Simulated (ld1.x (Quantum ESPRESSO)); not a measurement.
Am: one change to a TM potential, before and after

ld1.x (Quantum ESPRESSO) 7.5 input, shortened:

```
&input
   title='Am', zed=95., rel=2, dft='REVPBE', iswitch=3,
   config='[Rn] 5f7 6d0 7s1.75 7p0.25', rel_dist='average'
 /
 &inputp
   pseudotype=2, tm=.true., lloc=0,
   nlcc=.false.
 /
4
7P  2  1   0.25   0.00  3.40  3.40  0.0
6D  3  2   0.00   0.00  4.20  4.20  0.0
5F  4  3   7.00   0.00  1.35  1.35  0.0
7S  1  0   1.75   0.00  2.60  2.60  0.0
 &test
   configts(1)='5f7 6d0 7s1.75 7p0.25'
 /
```

Open shells are filled in proportion to 2j + 1 (rel_dist='average').

Change: core correction a·sin(br)/r model core inside 1.50 bohr.

Cutoffs: the cutoffs (Ry, on a coarse ladder) from which the occupation-weighted sum of valence levels, in a spherical-Bessel basis at the reference potential, stays within 10 and 1 mRy of its value at 400 Ry; they do not see the model core or the augmentation charge, which bear on the density cutoff. Errors are all-electron minus pseudo energies relative to the spin-unpolarised reference configuration.

Problem. What does the change do?

Solution. The potential gets neither clearly harder nor softer (140 Ry and 160 Ry → 140 Ry and 160 Ry); both files keep a bound ghost (p); the number of tests with a reliable result goes from 7 to 6; of the 6 tests that both files solve, the error grows in 1 and shrinks in 5 by more than 15 % and 0.3 meV (median size 22.6 → 4.2 meV). A model core, the more so a compact one, raises the density cutoff, which this test does not measure.

```tsv
quantity	base	changed
cutoff, loose	140 Ry	140 Ry
cutoff, tight	160 Ry	160 Ry
bound ghosts	p3/2	p3/2
tests with a reliable result	7 of 7	6 of 7
error for 5f7 6d0 7s2 7p0, meV [ΔE -0.72 eV]	+1.2	-0.2
error for 5f7 6d0 7s1 7p0, meV [ΔE 5.60 eV]	+23	-4.7
error for 5f7 6d0 7s0 7p0, meV [ΔE 17.35 eV]	+286	-62
error for 5f7 6d0 7s1.5 7p0, meV [ΔE 1.80 eV]	+2.0	-0.3
error for 5f6 6d1 7s1 7p0, meV [ΔE 8.71 eV]	-420	-510
error for 5f7 6d1 7s1 7p0, meV [ΔE 1.97 eV]	+22	-3.6
s: phases at 4.55 bohr within 0.05 rad from the reference energy up to (Ry; the scan ends near 5)	0.4	0.4
p1/2: phases at 4.55 bohr within 0.05 rad from the reference energy up to (Ry; the scan ends near 5)	1.3	1.3
p3/2: phases at 4.55 bohr within 0.05 rad from the reference energy up to (Ry; the scan ends near 5)	0.9	0.9
d3/2: phases at 4.55 bohr within 0.05 rad from the reference energy up to (Ry; the scan ends near 5)	0.6	0.6
d5/2: phases at 4.55 bohr within 0.05 rad from the reference energy up to (Ry; the scan ends near 5)	0.7	0.7
f5/2: phases at 4.55 bohr within 0.05 rad from the reference energy up to (Ry; the scan ends near 5)	0.4	0.4
f7/2: phases at 4.55 bohr within 0.05 rad from the reference energy up to (Ry; the scan ends near 5)	n/a	n/a
```

 A true bound ghost makes a file unfit for plane-wave use even where its test errors are small: the radial tests pick states by their node count and pass the ghost by.

The phases are scanned on a grid, which can step over a narrow ghost, so a range of agreement may be shorter than given.

Timing: of two timed runs behind this, the shorter took 3 s of wall time and the longer 3.2 s, on one thread (processor not recorded).
